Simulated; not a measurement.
Start from `C[CH](C)[Zn][Cl]` and change one atom or group to get `C#CC(C)C`.

PBE0-D4/def2-TZVP geometries, multiplicity 1. Each molecule was computed in one conformer, which needn't be the lowest.

Scalar relativity is left out up to krypton.

```json
{"property": "ideal-gas entropy at 298 K and 1 bar (rigid rotor, harmonic PBE0-D4/def2-TZVP) / J/(mol·K)", "`C[CH](C)[Zn][Cl]`": "365"}
{"property": "HOMO energy (ωB97M-V/def2-TZVPP) / eV", "`C[CH](C)[Zn][Cl]`": "-9.68"}
{"property": "LUMO energy (PBE/def2-TZVPP) / eV", "`C[CH](C)[Zn][Cl]`": "-1.31"}
{"property": "HOMO–LUMO gap (ωB97M-V/def2-TZVPP) / eV", "`C[CH](C)[Zn][Cl]`": "10.74"}
{"property": "HOMO–LUMO gap (PBE/def2-TZVPP) / eV", "`C[CH](C)[Zn][Cl]`": "5.15"}
{"property": "HOMO energy (B3LYP/def2-TZVPP) / eV", "`C[CH](C)[Zn][Cl]`": "-7.37"}
```

**Question.** What does the change do to each property? (Best estimate.)

**Answer.** The calculation gave: 
```csv
property,`C#CC(C)C`,shift
"ideal-gas entropy at 298 K and 1 bar (rigid rotor, harmonic PBE0-D4/def2-TZVP) / J/(mol·K)",317,-48
HOMO energy (ωB97M-V/def2-TZVPP) / eV,-9.94,-0.26
LUMO energy (PBE/def2-TZVPP) / eV,0.03,1.34
HOMO–LUMO gap (ωB97M-V/def2-TZVPP) / eV,12.42,1.68
HOMO–LUMO gap (PBE/def2-TZVPP) / eV,6.46,1.31
HOMO energy (B3LYP/def2-TZVPP) / eV,-7.43,-0.06
```

With PBE0 the HOMO falls by 0.13 eV and the LUMO rises by 1.41 eV, so the gap widens by about 1.54 eV. PBE moves the HOMO by 0.02 eV and ωB97M-V by -0.26 eV. The zero-point energy changes by 49.6 kJ/mol with +3 modes.

Positive LUMOs are unbound, so they and the gaps depend on the basis.

B3LYP here is the variant with VWN-RPA as its local correlation; programs differ in this.

Wall times of runs on species here (12 to 13 atoms): PBE0-D4/def2-TZVPP single point (2 runs), 2.8 to 3.6 s each; B97M-V/def2-TZVPP single point (2 runs), 8 to 9 s each; wB97M-V/def2-TZVPP single point (2 runs), 11 to 12 s each; PBE0-D4/def2-TZVP relaxation (2 runs), 20 to 24 s each; PBE0-D4/def2-TZVP vibrational analysis (2 runs), 2.7 to 3.1 min each. They ran on 4 threads of Arm Neoverse V1 or Intel Xeon Platinum 8488C. The hosts were shared, so the times are rough. The program was a development build.
